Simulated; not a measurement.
As+, 32 electrons, occupied as [Ar] 3d10 4s2 4p2 (the NIST ground configuration). Calculated with a radial shooting solver on a logarithmic mesh with Libxc functionals: scalar-relativistic Kohn-Sham, LDA (Slater exchange, Perdew-Zunger correlation), spin-polarised, spherical densities, finite nucleus; open shells are filled with parallel spins first; Fermi nuclear charge, rms radius 4.0968 fm.

Normalised radial functions P(r) = r R(r), r in bohr:

```
   r/bohr * 5s up (the largest magnitude, 0.514, reaches the edge; | marks zero)
 0.002043                             |*
  0.00236                             |*
 0.002747                             |*
 0.003173                             |*
 0.003664                             |*
 0.004265                             |*
 0.004926                             |*
 0.005735                             | *
 0.006623                             | *
 0.007649                             | *
 0.008904                             | *
  0.01028                             | *
  0.01197                             | *
  0.01383                             |  *
  0.01597                             |  *
  0.01859                             |  *
  0.02147                             |  *
  0.02499                             |  *
  0.02886                             |  *
  0.03333                             |  *
   0.0388                             | *
  0.04481                             | *
  0.05217                             |*
  0.06025                             *
  0.06958                            *|
  0.08101                           * |
  0.09355                         *   |
   0.1089                         *   |
   0.1258                        *    |
   0.1453                        *    |
   0.1691                         *   |
   0.1953                          *  |
   0.2255                            *|
   0.2626                             | *
   0.3032                             |   *
    0.353                             |      *
   0.4077                             |       *
   0.4708                             |       *
   0.5481                             |     *
    0.633                             |   *
    0.737                            *|
   0.8511                        *    |
   0.9829                   *         |
    1.144                *            |
    1.322              *              |
    1.538               *             |
    1.777                   *         |
    2.052                         *   |
    2.389                             |  *
    2.759                             |          *
    3.212                             |                  *
    3.709                             |                        *
    4.284                             |                          *
    4.987                             |                         *
    5.759                             |                      *
    6.705                             |                 *
    7.743                             |           *
    8.942                             |       *
    10.41                             |   *
    12.02                             | *
       14                             |*
    16.16                             *
```

5s up (empty): eigenvalue -5.068 eV, 4 radial nodes at r = 0.0585, 0.240, 0.719, 2.24 bohr, <r> = 5.00 bohr, 90 % of the charge inside 7.29 bohr.

Time and hardware: the calculation behind this needed 0.24 s (wall time) on one thread (processor not recorded).
